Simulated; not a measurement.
**Reading a saddle point**

A first-order saddle point of AlN₂H₄Cl, singlet, PBE0-D4/def2-TZVP, with one imaginary mode of 1131i cm⁻¹:

Al1  (-0.754, 0.271, 0.524)
N2  (0.774, 0.499, -0.627)
N3  (-0.380, -1.380, 0.438)
H4  (0.629, -0.668, -0.386)
Cl5  (-1.880, 1.909, 1.165)
H6  (0.667, 0.745, -1.603)
H7  (1.639, 0.896, -0.284)
H8  (-0.696, -2.273, 0.773)
(Å)

Computed with an electronic-structure code (basis: def2-TZVPP and def2-QZVPP); correlated methods freeze the cores. Extrapolation: Hartree–Fock as exp(−7.88 √X), correlation as X^−2.97.

Question: Which contacts change along the imaginary mode, and what lies on either side? (Judge from chemistry; the calculation decides.)

Answer: The calculation gives: The step is AlN₂H₄Cl ([NH2][Al]([NH2])[Cl]) → AlNHCl ([NH][Al][Cl]) + NH₃ (still joined by a long Al–N bond), with the molecules in contact on both sides. Shortening one way: N2–H4; lengthening the same way: Al1–N2, N3–H4.
```
  pair  one side (Å)  saddle (Å)  other side (Å)
 N2–H4          3.38        1.20            1.02
Al1–N2          1.76        1.93            1.99
 N3–H4          1.01        1.48            2.32
```

Question: Which side is lower, and how far does the saddle lie above each? (An estimate is asked for; the value comes from the calculation.)

Answer: Computed: The side with Al1–N2, N3–H4 short is lower by 2.302 eV; the saddle lies 2.615 eV above it and 0.313 eV above the other (CCSD(T) at an estimated basis limit (MP2 extrapolated from triple and quadruple zeta, plus CCSD(T) − MP2 in triple zeta); electronic energies).

T1 diagnostic: at most 0.018.

Labels in which every atom is bracketed show which atoms are joined, not bond orders.

For scale, one of the runs: CCSD(T)/def2-TZVPP, 202 basis functions, launched by `dft run in.yaml --threads 4 --pin off --events-out ev --progress --plain --max-ram 9574MiB`. The run took 39 s on 4 CPU threads of an Arm Neoverse V1 (shared host), with 2.4 GiB of host memory at its peak.
